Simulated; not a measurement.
The numbers below are computed, except where a source is named.
Np46+, 47 electrons, occupied as [Kr] 4d10 4f1 (the NIST ground configuration). Level of theory: Dirac Kohn-Sham, PBE, spin-unpolarised, spherical densities, finite nucleus; open shells fill j = l - 1/2 first; Fermi nuclear charge, rms radius 5.7436 fm (a radial shooting solver on a logarithmic mesh with Libxc functionals).

Radial electron density D(r) = 4 pi r^2 rho(r):

```
   r/bohr * D(r) (the largest magnitude, 181, reaches the edge; | marks zero)
 0.001308 |         *
 0.001487 |           *
  0.00169 |             *
 0.001921 |               *
 0.002183 |                  *
 0.002481 |                    *
  0.00282 |                       *
 0.003179 |                          *
 0.003613 |                             *
 0.004107 |                                *
 0.004668 |                                   *
 0.005305 |                                      *
 0.006029 |                                        *
 0.006853 |                                          *
 0.007788 |                                           *
 0.008852 |                                           *
 0.009981 |                                           *
  0.01134 |                                          *
  0.01289 |                                        *
  0.01465 |                                       *
  0.01665 |                                      *
  0.01893 |                                      *
  0.02151 |                                       *
  0.02445 |                                          *
  0.02779 |                                             *
  0.03133 |                                                 *
  0.03561 |                                                    *
  0.04047 |                                                      *
    0.046 |                                                     *
  0.05228 |                                                   *
  0.05942 |                                               *
  0.06753 |                                            *
  0.07676 |                                            *
  0.08724 |                                              *
  0.09836 |                                                 *
   0.1118 |                                                   *
   0.1271 |                                                 *
   0.1444 |                                          *
   0.1641 |                                 *
   0.1865 |                         *
    0.212 |                      *
    0.241 |                       *
   0.2739 |                         *
   0.3088 |                         *
   0.3509 |                    *
   0.3989 |              *
   0.4533 |       *
   0.5152 |   *
   0.5856 |*
   0.6656 *
   0.7564 *
   0.8597 *
   0.9694 *
    1.102 *
```

D(r) has 4 maxima, at r = 0.00864, 0.0418, 0.112, 0.285 bohr, and minima at 0.0178, 0.0737, 0.215 bohr, inside which lie 2.07, 11.02, 29.25 electrons.

The run behind this needed 0.16 s of wall time on one thread (processor not recorded).
